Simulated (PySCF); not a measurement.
# NMR parameters of Cu(CO)Br

Cu(CO)Br, CBrCuO, point group C∞v.

Geometry:
| atom | x (Å) | y (Å) | z (Å) |
| --- | --- | --- | --- |
| Cu1 | -0.008 | 0.007 | -0.640 |
| C2 | 0.002 | -0.001 | 1.181 |
| O3 | 0.014 | -0.012 | 2.310 |
| Br4 | -0.008 | 0.006 | -2.852 |

GIAO calculations in PySCF 2.14 on the PBE0-D3(BJ)/def2-SVP structure: isolated species, non-relativistic, equivalent atoms averaged; basis pcSseg-1 (pcSseg-2 on Cu).

Question: Give the isotropic shieldings (ppm) with B3LYP, PBE, PBE0.

Answer: 
| atoms | environment | B3LYP | PBE | PBE0 |
| --- | --- | --- | --- | --- |
| Br4 | bromine bonded to Cu | 2745 | 2638 | 2809 |
| Cu1 | Cu bonded to C, Br | 820 | 621 | 862 |
| O3 | oxygen bonded to C | -33.1 | -13.0 | -34.9 |
| C2 | carbon bonded to Cu, O | 13.0 | 25.8 | 15.2 |
| HOMO–LUMO gap (eV) | – | 4.25 | 2.86 | 4.74 |

Question: And the chemical shifts, against references computed in the same way?

Answer: 
| atoms | nucleus, reference | B3LYP | PBE | PBE0 |
| --- | --- | --- | --- | --- |
| Br4 | $^{79}$Br, HBr | -200 | -86 | -225 |
| O3 | $^{17}$O, H2O | 367.2 | 347.6 | 369.5 |
| C2 | $^{13}$C, TMS | 166.3 | 154.2 | 169.3 |

Question: Which part of the shielding of Br4 depends on the functional?

Answer: Diamagnetic: B3LYP 3123, PBE 3122, PBE0 3122 ppm; paramagnetic: B3LYP -378, PBE -484, PBE0 -313 ppm. The diamagnetic part, set mainly by inner electrons, hardly moves; the paramagnetic part goes with low-lying magnetically allowed excitations and carries the spread.

Question: What couplings does PBE/pcJ-1 (pcSseg-1 on Br, pcSseg-1 on Cu) give?

Answer: $^{1}J$(C2,O3) = 24.2 Hz (averaged over equivalent pairs; isotopes $^{13}$C, $^{17}$O).

Relativistic effects, spin–orbit coupling among them, are left out; they matter for Br and for the light atoms bonded to it. Unscaled 17O shifts of doubly bonded oxygen tend to come out too high, by tens of ppm or more. Experimental scales use liquid or dissolved standards, which lie at an offset from isolated H2O (liquid H2O: subtract about 36 ppm).

Cost: 4 timed runs behind this (inputs of 4 atoms) needed 10 to 17 s of wall time each, on one thread (processor not recorded). Of these: B3LYP/pcSseg-1 Cu:pcSseg-2 NMR shielding, 10 s; PBE0/pcSseg-1 Cu:pcSseg-2 NMR shielding, 14 s; PBE/pcSseg-1 Cu:pcSseg-2 NMR shielding, 17 s. Each time covers all that its run computed.
